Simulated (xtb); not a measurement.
xtb was given this input:
```
$ xtb mol.xyz --gfn 2 --uhf 1 --opt vtight --json

# file mol.xyz
4

C     -0.27770755    -0.07038338     0.22100258
F     -0.25454995     1.09753095    -0.55541599
F     -0.24331903    -1.16180706    -0.56107493
H      0.72664787    -0.01790158     0.86768310
```

Question: What does this run give for the dipole moment, total energy at the end of the optimisation?

Answer: 
```
Quantity                                           Value
-------------------------------------------  -----------
dipole moment                                     1.66 D
total energy at the end of the optimisation  -12.0226 Eh
```
